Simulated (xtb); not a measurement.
xtb input (GFN2-xTB):

```bash
xtb mol.xyz --gfn 2 --sp --chrg 0 --uhf 1
```
mol.xyz:
```
3

Si    -0.00000000    -0.00000000    -1.18991524
C      0.00000000     0.00000000     0.65490404
N      0.00000000     0.00000000     1.81848417
```

Output:

```
           -------------------------------------------------
          |                Calculation Setup                |
           -------------------------------------------------

           -------------------------------------------------
          |                 G F N 2 - x T B                 |
           -------------------------------------------------

        Reference                      10.1021/acs.jctc.8b01176
      * Hamiltonian:
        H0-scaling (s, p, d)           1.850000    2.230000    2.230000
        zeta-weighting                 0.500000
      * Dispersion:
        s8                             2.700000
        a1                             0.520000
        a2                             5.000000
        s9                             5.000000
      * Repulsion:
        kExp                           1.500000    1.000000
        rExp                           1.000000
      * Coulomb:
        alpha                          2.000000
        third order                    shell-resolved
        anisotropic                    true
        a3                             3.000000
        a5                             4.000000
        cn-shift                       1.200000
        cn-exp                         4.000000
        max-rad                        5.000000

          ...................................................
          :                      SETUP                      :
          :.................................................:
          :  # basis functions                  18          :
          :  # atomic orbitals                  17          :
          :  # shells                            7          :
          :  # electrons                        13          :
          :  max. iterations                   250          :
          :  Hamiltonian                  GFN2-xTB          :
          :  restarted?                      false          :
          :  GBSA solvation                  false          :
          :  PC potential                    false          :
          :  electronic temp.          300.0000000     K    :
          :  accuracy                    1.0000000          :
          :  -> integral cutoff          0.2500000E+02      :
          :  -> integral neglect         0.1000000E-07      :
          :  -> SCF convergence          0.1000000E-05 Eh   :
          :  -> wf. convergence          0.1000000E-03 e    :
          :  Broyden damping             0.4000000          :
          :  net charge                          0          :
          :  unpaired electrons                  1          :
          ...................................................

 iter      E             dE          RMSdq      gap      omega  full diag
   1     -6.6855570 -0.668556E+01  0.154E+01    0.00       0.0  T
   2     -6.6930307 -0.747365E-02  0.976E+00    0.00       1.0  T
   3     -6.6699946  0.230361E-01  0.708E+00    0.00       1.0  T
   4     -6.7424891 -0.724945E-01  0.241E+00    0.00       1.0  T
   5     -6.7463276 -0.383848E-02  0.125E+00    0.00       1.0  T
   6     -6.7468337 -0.506116E-03  0.248E-01    0.00       1.0  T
   7     -6.7468757 -0.419955E-04  0.193E-01    0.00       1.0  T
   8     -6.7469032 -0.275230E-04  0.396E-02    0.00       1.5  T
   9     -6.7469040 -0.825536E-06  0.121E-02    0.00       4.8  T
  10     -6.7469040  0.726836E-07  0.725E-03    0.00       8.0  T
  11     -6.7469041 -0.110229E-06  0.584E-04    0.00      98.9  T
  12     -6.7469041 -0.538848E-09  0.159E-04    0.00     363.5  T

   *** convergence criteria satisfied after 12 iterations ***

         #    Occupation            Energy/Eh            Energy/eV
      -------------------------------------------------------------
         1        2.0000           -0.6378913             -17.3579
         2        2.0000           -0.5954589             -16.2033
         3        2.0000           -0.4435372             -12.0693
         4        2.0000           -0.4435372             -12.0693
         5        2.0000           -0.4282482             -11.6532
         6        2.0000           -0.3562281              -9.6935
         7        0.5000           -0.2730112              -7.4290 (HOMO)
         8        0.5000           -0.2730112              -7.4290 (LUMO)
         9                         -0.1852253              -5.0402
        10                         -0.1852253              -5.0402
        11                         -0.1580405              -4.3005
        12                         -0.0546008              -1.4858
       ...                                ...                  ...
        17                          1.0353392              28.1730
      -------------------------------------------------------------
                  HL-Gap            0.0000000 Eh            0.0000 eV
             Fermi-level           -0.2938154 Eh           -7.9951 eV

 SCC (total)                   0 d,  0 h,  0 min,  0.002 sec
 SCC setup                      ...        0 min,  0.000 sec (  3.200%)
 Dispersion                     ...        0 min,  0.000 sec (  0.855%)
 classical contributions        ...        0 min,  0.000 sec (  0.796%)
 integral evaluation            ...        0 min,  0.000 sec ( 20.606%)
 iterations                     ...        0 min,  0.001 sec ( 52.683%)
 molecular gradient             ...        0 min,  0.000 sec ( 17.963%)
 printout                       ...        0 min,  0.000 sec (  3.569%)

         :::::::::::::::::::::::::::::::::::::::::::::::::::::
         ::                     SUMMARY                     ::
         :::::::::::::::::::::::::::::::::::::::::::::::::::::
         :: total energy              -6.639759622130 Eh    ::
         :: gradient norm              0.007110373486 Eh/a0 ::
         :: HOMO-LUMO gap              0.000000000001 eV    ::
         ::.................................................::
         :: SCC energy                -6.746904080733 Eh    ::
         :: -> isotropic ES            0.006983323201 Eh    ::
         :: -> anisotropic ES          0.004089880619 Eh    ::
         :: -> anisotropic XC          0.011435024332 Eh    ::
         :: -> dispersion             -0.001448179381 Eh    ::
         :: repulsion energy           0.107144458602 Eh    ::
         :: add. restraining           0.000000000000 Eh    ::
         :: total charge              -0.000000000000 e     ::
         :::::::::::::::::::::::::::::::::::::::::::::::::::::

           -------------------------------------------------
          |                Property Printout                |
           -------------------------------------------------

    * Orbital Energies and Occupations

         #    Occupation            Energy/Eh            Energy/eV
      -------------------------------------------------------------
         1        2.0000           -0.6378913             -17.3579
         2        2.0000           -0.5954589             -16.2033
         3        2.0000           -0.4435372             -12.0693
         4        2.0000           -0.4435372             -12.0693
         5        2.0000           -0.4282482             -11.6532
         6        2.0000           -0.3562281              -9.6935
         7        0.5000           -0.2730112              -7.4290 (HOMO)
         8        0.5000           -0.2730112              -7.4290 (LUMO)
         9                         -0.1852253              -5.0402
        10                         -0.1852253              -5.0402
        11                         -0.1580405              -4.3005
        12                         -0.0546008              -1.4858
        13                         -0.0546008              -1.4858
        14                          0.0226083               0.6152
Note: The following floating-point exceptions are signalling: IEEE_DENORMAL
normal termination of xtb
        15                          0.0226083               0.6152
        16                          0.4364238              11.8757
        17                          1.0353392              28.1730
      -------------------------------------------------------------
                  HL-Gap            0.0000000 Eh            0.0000 eV
             Fermi-level           -0.2938154 Eh           -7.9951 eV

     #   Z          covCN         q      C6AA      α(0)
     1  14 Si       0.882     0.299   228.837    32.873
     2   6 C        1.792    -0.027    31.930     9.133
     3   7 N        0.911    -0.272    27.038     7.520

 Mol. C6AA /au·bohr⁶  :        655.057509
 Mol. C8AA /au·bohr⁸  :      32574.703467
 Mol. α(0) /au        :         49.525777

Wiberg/Mayer (AO) data.
largest (>0.10) Wiberg bond orders for each atom

 ---------------------------------------------------------------------------
     #   Z sym  total        # sym  WBO       # sym  WBO       # sym  WBO
 ---------------------------------------------------------------------------
     1  14 Si   1.238 --     2 C    1.106     3 N    0.132
     2   6 C    3.841 --     3 N    2.734     1 Si   1.106
     3   7 N    2.866 --     2 C    2.734     1 Si   0.132
 ---------------------------------------------------------------------------

Topologies differ in total number of bonds
Writing topology from bond orders to xtbtopo.mol

molecular dipole:
                 x           y           z       tot (Debye)
 q only:        0.000       0.000      -1.642
   full:        0.000       0.000      -1.751       4.450
molecular quadrupole (traceless):
                xx          xy          yy          xz          yz          zz
 q only:        0.872       0.000       0.872       0.000       0.000      -1.744
  q+dip:        1.382       0.000       1.382      -0.000       0.000      -2.764
   full:        3.074      -0.000       3.074      -0.000       0.000      -6.149

           -------------------------------------------------
          | TOTAL ENERGY               -6.639759622130 Eh   |
          | GRADIENT NORM               0.007110373486 Eh/α |
          | HOMO-LUMO GAP               0.000000000001 eV   |
           -------------------------------------------------

------------------------------------------------------------------------
------------------------------------------------------------------------
 total:
 SCF:
```
